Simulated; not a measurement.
All-electron atom: the tantalum ion Ta3+ in [Xe] 4f14 5d1 6p1 (not the ground configuration). Calculated with a radial shooting solver on a logarithmic mesh with Libxc functionals: scalar-relativistic Kohn-Sham, Wu-Cohen GGA, spin-polarised, spherical densities, point nucleus; open shells are filled with parallel spins first (spin-orbit coupling, left out, can overturn this in heavy ions).

Local quantities along the radius. ELF = 1/(1 + alpha^2) is the electron localisation function; alpha = (tau - tau_W)/tau_unif compares the Pauli kinetic energy density with that of the uniform gas (summed over spins). tau is taken from the large components.

```
   r/bohr * ELF (the largest magnitude, 0.999, reaches the edge; | marks zero)
 0.001716 |                                                      *
 0.002326 |                                                      *
 0.003153 |                                                      *
 0.004273 |                                                      *
 0.005791 |                                                      *
 0.007785 |                                                     *
  0.01055 |                                                    *
   0.0143 |                                              *
  0.01938 |                             *
  0.02627 |                 *
   0.0356 |                        *
  0.04824 |                                      *
  0.06538 |                                      *
  0.08861 |                      *
   0.1201 |                      *
   0.1628 |                                      *
   0.2206 |                              *
   0.2989 |              *
   0.4051 |                                   *
   0.5491 |                                   *
   0.7442 |                    *
        1 |                       *
    1.356 |                                *
    1.838 |               *
    2.491 |     *
    3.375 |               *
    4.574 |          *
      6.2 |*
    8.402 *
```

On this mesh the ELF has minima near r = 0.026, 0.10, 0.30, 0.87, 2.5 bohr, which separate the shells, and maxima near 0.056 (0.74), 0.19 (0.71), 0.47 (0.71), 1.4 (0.60), 3.9 (0.30).

The run behind this took 0.44 s (wall time) on one thread of Arm Neoverse N1. The host was shared, so the time is rough.
